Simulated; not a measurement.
Effect of the nuclear size on neutral radon, [Rn]. Method: Dirac Kohn-Sham, exchange-only LDA, spin-unpolarised, spherical densities, finite nucleus; Fermi nuclear charge, rms radius 5.6915 fm; computed with a radial shooting solver on a logarithmic mesh with Libxc functionals. The rms radius is varied about that value; shifts are against it.

rms radius (fm) = 4.6556: total energy shift (eV) -67.6; density at nucleus (e/bohr^3) 4.126e+06; 1s1/2 shift (meV) -26600; 2s1/2 shift (meV) -4210; 5p1/2 shift (meV) -0.358; 6s1/2 shift (meV) -8.72; 6p1/2 shift (meV) 0.173; 6p3/2 shift (meV) 0.547; 7s1/2 (empty) shift (meV) -0.466
rms radius (fm) = 5.2589: total energy shift (eV) -29.1; density at nucleus (e/bohr^3) 3.89e+06; 1s1/2 shift (meV) -11500; 2s1/2 shift (meV) -1810; 5p1/2 shift (meV) -0.157; 6s1/2 shift (meV) -3.75; 6p1/2 shift (meV) 0.074; 6p3/2 shift (meV) 0.235; 7s1/2 (empty) shift (meV) -0.200
rms radius (fm) = 5.6915: total energy shift (eV) 0; density at nucleus (e/bohr^3) 3.744e+06; 1s1/2 shift (meV) 0.000; 2s1/2 shift (meV) 0.000; 5p1/2 shift (meV) 0.000; 6s1/2 shift (meV) 0.000; 6p1/2 shift (meV) 0.000; 6p3/2 shift (meV) 0.000; 7s1/2 (empty) shift (meV) 0.000
rms radius (fm) = 5.9818: total energy shift (eV) 20.2; density at nucleus (e/bohr^3) 3.655e+06; 1s1/2 shift (meV) 7950; 2s1/2 shift (meV) 1260; 5p1/2 shift (meV) 0.112; 6s1/2 shift (meV) 2.60; 6p1/2 shift (meV) -0.051; 6p3/2 shift (meV) -0.163; 7s1/2 (empty) shift (meV) 0.139
rms radius (fm) = 6.3403: total energy shift (eV) 45.8; density at nucleus (e/bohr^3) 3.553e+06; 1s1/2 shift (meV) 18100; 2s1/2 shift (meV) 2850; 5p1/2 shift (meV) 0.256; 6s1/2 shift (meV) 5.91; 6p1/2 shift (meV) -0.116; 6p3/2 shift (meV) -0.371; 7s1/2 (empty) shift (meV) 0.315

Slopes of the eigenvalues against <r^2> in GHz/fm^2, as finite differences over the two radii next to the reference (eigenvalue slopes, not the field-shift constants of lines): 1s1/2 578000, 2s1/2 91400, 5p1/2 7.99, 6s1/2 189, 6p1/2 -3.74, 6p3/2 -11.9, 7s1/2 (empty) 10.1.

Cost: 5 timed runs behind this took 0.4 to 0.41 s of wall time each (median 0.4 s), on one thread (processor not recorded).
